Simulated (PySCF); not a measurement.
Isomers of C4H12FPSi2.

All values: PBE0/pcSseg-1 (PySCF) at GFN2-xTB geometries, gas phase, one conformer each.

Question: Rank by dipole moment, highest first.
A. `[CH3:1][SiH2:2]/[CH:3]=[C:4](/[CH2:5][F:6])[SiH2:7][PH2:8]` with C1–Si2–C3–C4 168°, C3–C4–C5–F6 2°, C3–C4–Si7–P8 -93°, C4–Si7–P8–H 165° and 72°
B. `[CH3:1][SiH2:2]/[CH:3]=[C:4](\[CH2:5][F:6])[SiH2:7][PH2:8]` with C1–Si2–C3–C4 179°, C3–C4–C5–F6 2°, C3–C4–Si7–P8 -138°, C4–Si7–P8–H 69° and 162°
C. `[F:1][CH2:2][C@@H:3]1[CH2:4][C@H:5]1[SiH2:6][SiH2:7][PH2:8]` with F1–C2–C3–C4 156°, C4–C5–Si6–Si7 150°, C5–Si6–Si7–P8 34°, Si6–Si7–P8–H -165° and -72°
D. `[CH2:1]=[CH:2][CH2:3][Si@@H:4]([PH2:5])[CH2:6][SiH2:7][F:8]` with C1–C2–C3–Si4 -103°, C2–C3–Si4–P5 59°, C3–Si4–P5–H -47° and 45°, C3–Si4–C6–Si7 67°, Si4–C6–Si7–F8 -55°
E. `[CH3:1][CH2:2][C:3]1([CH2:4][F:5])[SiH2:6][PH:7][SiH2:8]1` with C1–C2–C3–C4 60°, C2–C3–C4–F5 175°
F. `[F:1][CH2:2][CH2:3]/[C:4](=[CH:5]\[SiH3:6])[SiH2:7][PH2:8]` with F1–C2–C3–C4 -61°, C2–C3–C4–C5 106°, C3–C4–Si7–P8 -23°, C4–Si7–P8–H -77° and -170°

Answer: E (2.72 D), C (2.26 D), B (1.98 D), F (1.69 D), A (1.44 D), D (0.76 D).

Question: Rank by HOMO energy, lowest first.
A. `[CH3:1][CH2:2][C:3]1([CH2:4][F:5])[SiH2:6][PH:7][SiH2:8]1` with C1–C2–C3–C4 60°, C2–C3–C4–F5 175°
B. `[CH2:1]=[CH:2][CH2:3][Si@@H:4]([PH2:5])[CH2:6][SiH2:7][F:8]` with C1–C2–C3–Si4 -103°, C2–C3–Si4–P5 59°, C3–Si4–P5–H -47° and 45°, C3–Si4–C6–Si7 67°, Si4–C6–Si7–F8 -55°
C. `[CH3:1][SiH2:2]/[CH:3]=[C:4](\[CH2:5][F:6])[SiH2:7][PH2:8]` with C1–Si2–C3–C4 179°, C3–C4–C5–F6 2°, C3–C4–Si7–P8 -138°, C4–Si7–P8–H 69° and 162°
D. `[CH2:1]=[CH:2][SiH2:3][Si@@:4]([CH3:5])([PH2:6])[CH2:7][F:8]` with C1–C2–Si3–Si4 107°, C2–Si3–Si4–C5 -66°, Si3–Si4–P6–H 39° and -53°, Si3–Si4–C7–F8 44°

Answer: C (-7.53 eV), D (-7.28 eV), B (-7.16 eV), A (-6.86 eV).

Question: Rank by HOMO–LUMO gap, lowest first.
A. `[CH3:1][CH2:2][C:3]1([CH2:4][F:5])[SiH2:6][PH:7][SiH2:8]1` with C1–C2–C3–C4 60°, C2–C3–C4–F5 175°
B. `[F:1][CH2:2][CH2:3]/[C:4](=[CH:5]\[SiH3:6])[SiH2:7][PH2:8]` with F1–C2–C3–C4 -61°, C2–C3–C4–C5 106°, C3–C4–Si7–P8 -23°, C4–Si7–P8–H -77° and -170°
C. `[F:1][C@H:2]1[CH2:3][C@H:4]([SiH2:5][SiH2:6][PH2:7])[CH2:8]1` with C3–C4–Si5–Si6 -54°, C4–Si5–Si6–P7 -176°, Si5–Si6–P7–H -48° and 45°, F1–C2–C3–C4 130°, C2–C3–C4–Si5 106°, C3–C4–C8–C2 12°, F1–C2–C8–C4 -130°
D. `[CH2:1]=[CH:2][SiH2:3][Si@@:4]([CH3:5])([PH2:6])[CH2:7][F:8]` with C1–C2–Si3–Si4 107°, C2–Si3–Si4–C5 -66°, Si3–Si4–P6–H 39° and -53°, Si3–Si4–C7–F8 44°
E. `[F:1][CH2:2][C@@H:3]1[CH2:4][C@H:5]1[SiH2:6][SiH2:7][PH2:8]` with F1–C2–C3–C4 156°, C4–C5–Si6–Si7 150°, C5–Si6–Si7–P8 34°, Si6–Si7–P8–H -165° and -72°

Answer: A (6.24 eV), B (6.57 eV), D (6.72 eV), C (6.87 eV), E (7.07 eV).

All values together:

| SMILES | μ (D) | HOMO (eV) | LUMO (eV) | lowest IAO charge (e) | highest IAO charge (e) | lowest Hirshfeld charge (e) | highest Hirshfeld charge (e) |
| --- | --- | --- | --- | --- | --- | --- | --- |
| FCC/C(=C\[SiH3])[SiH2]P | 1.69 | -7.56 | -1.00 | -0.409 (C) | +0.582 (Si) | -0.135 (C) | +0.306 (Si) |
| F[C@H]1C[C@H]([SiH2][SiH2]P)C1 | 1.84 | -7.37 | -0.50 | -0.373 (C) | +0.441 (Si) | -0.126 (F) | +0.239 (Si) |
| CCC1(CF)[SiH2]P[SiH2]1 | 2.72 | -6.86 | -0.63 | -0.482 (C) | +0.572 (Si) | -0.154 (C) | +0.277 (Si) |
| C[SiH2]/C=C(\CF)[SiH2]P | 1.98 | -7.53 | -0.91 | -0.724 (C) | +0.770 (Si) | -0.218 (C) | +0.322 (Si) |
| C[SiH2]/C=C(/CF)[SiH2]P | 1.44 | -7.49 | -1.00 | -0.713 (C) | +0.757 (Si) | -0.211 (C) | +0.336 (Si) |
| FC[C@@H]1C[C@H]1[SiH2][SiH2]P | 2.26 | -7.32 | -0.25 | -0.405 (C) | +0.469 (Si) | -0.133 (C) | +0.248 (Si) |
| C=C[SiH2][Si@@](C)(P)CF | 1.63 | -7.28 | -0.56 | -0.695 (C) | +0.581 (Si) | -0.213 (C) | +0.249 (Si) |
| C=CC[Si@@H](P)C[SiH2]F | 0.76 | -7.16 | -0.03 | -0.851 (C) | +1.094 (Si) | -0.252 (C) | +0.431 (Si) |

Conformers: `[F:1][CH2:2][CH2:3]/[C:4](=[CH:5]\[SiH3:6])[SiH2:7][PH2:8]` with F1–C2–C3–C4 -61°, C2–C3–C4–C5 106°, C3–C4–Si7–P8 -23°, C4–Si7–P8–H -77° and -170°; `[F:1][C@H:2]1[CH2:3][C@H:4]([SiH2:5][SiH2:6][PH2:7])[CH2:8]1` with C3–C4–Si5–Si6 -54°, C4–Si5–Si6–P7 -176°, Si5–Si6–P7–H -48° and 45°, F1–C2–C3–C4 130°, C2–C3–C4–Si5 106°, C3–C4–C8–C2 12°, F1–C2–C8–C4 -130°; `[CH3:1][CH2:2][C:3]1([CH2:4][F:5])[SiH2:6][PH:7][SiH2:8]1` with C1–C2–C3–C4 60°, C2–C3–C4–F5 175°; `[CH3:1][SiH2:2]/[CH:3]=[C:4](\[CH2:5][F:6])[SiH2:7][PH2:8]` with C1–Si2–C3–C4 179°, C3–C4–C5–F6 2°, C3–C4–Si7–P8 -138°, C4–Si7–P8–H 69° and 162°; `[CH3:1][SiH2:2]/[CH:3]=[C:4](/[CH2:5][F:6])[SiH2:7][PH2:8]` with C1–Si2–C3–C4 168°, C3–C4–C5–F6 2°, C3–C4–Si7–P8 -93°, C4–Si7–P8–H 165° and 72°; `[F:1][CH2:2][C@@H:3]1[CH2:4][C@H:5]1[SiH2:6][SiH2:7][PH2:8]` with F1–C2–C3–C4 156°, C4–C5–Si6–Si7 150°, C5–Si6–Si7–P8 34°, Si6–Si7–P8–H -165° and -72°; `[CH2:1]=[CH:2][SiH2:3][Si@@:4]([CH3:5])([PH2:6])[CH2:7][F:8]` with C1–C2–Si3–Si4 107°, C2–Si3–Si4–C5 -66°, Si3–Si4–P6–H 39° and -53°, Si3–Si4–C7–F8 44°; `[CH2:1]=[CH:2][CH2:3][Si@@H:4]([PH2:5])[CH2:6][SiH2:7][F:8]` with C1–C2–C3–Si4 -103°, C2–C3–Si4–P5 59°, C3–Si4–P5–H -47° and 45°, C3–Si4–C6–Si7 67°, Si4–C6–Si7–F8 -55°.

Run times: 8 timed runs behind this (PBE0/pcSseg-1 NMR shielding; inputs of 20 atoms) took 32 s to 2.5 min of wall time each (median 86 s), on one thread of various Arm Neoverse and Intel Xeon processors. The hosts were shared, so the times are rough.
